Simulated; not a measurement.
Basis sets compared for RuCp(C5H4SiH3) (C10H12RuSi). The state is a singlet with charge 0. Geometry r2SCAN-D4/def2-SVP. The program on 2 threads of AMD EPYC 7R13 on a shared host and a share (18 GiB) of an NVIDIA H100 80GB HBM3; times are rough, and most runs start from earlier orbitals.

```xyz
24

Ru    0.4839   -0.1795    0.0004
C     2.4547    0.5411    0.5781
C     1.4612    1.4840    1.0107
C     0.7778    1.9722   -0.1543
C     1.3472    1.3313   -1.3068
C     2.3843    0.4468   -0.8539
H     3.1482   -0.0007    1.2227
H     1.2670    1.7846    2.0412
H    -0.0272    2.7090   -0.1631
H     1.0515    1.4974   -2.3437
H     3.0153   -0.1785   -1.4872
C    -1.6267   -0.6857    0.1027
Si   -2.9118    0.6617    0.0315
C    -1.0178   -1.3599   -1.0229
C     0.0062   -2.2376   -0.5355
C     0.0476   -2.1192    0.8935
C    -0.9511   -1.1685    1.2876
H    -2.7183    1.5955    1.1823
H    -4.3082    0.1241    0.1072
H    -2.7784    1.4152   -1.2520
H    -1.2929   -1.2253   -2.0702
H     0.6386   -2.8849   -1.1441
H     0.7164   -2.6606    1.5634
H    -1.1676   -0.8625    2.3124
```

In the def2 sets Ru takes a core potential; there is no spin–orbit coupling. Single mean-field runs in def2-TZVP are fitted with def2-universal-jkfit.

Binding counts from free atoms (Ru quintet, C triplet, H doublet, Si triplet) in the same basis, without a counterpoise term.

```csv
level,functions,energy (Eh),HOMO (eV),LUMO (eV),binding per atom (eV),wall time
PBE-D4/def2-SVP,249,-771.7667,-4.76,-0.86,4.94,4.7 s
PBE0-D4/def2-SVP,249,-771.7959,-6.14,0.24,4.83,3.2 s
```

Q: Estimate the rows for PBE-D4/def2-TZVP, PBE0-D4/def2-TZVP (with forces).

A: 
| level | functions | energy (Eh) | HOMO (eV) | LUMO (eV) | binding per atom (eV) | wall time |
| --- | --- | --- | --- | --- | --- | --- |
| PBE-D4/def2-TZVP | 459 | -772.3049 | -4.80 | -0.95 | 4.89 | 6 s |
| PBE0-D4/def2-TZVP (with forces) | 459 | -772.3290 | -6.18 | 0.17 | 4.78 | 7 s |
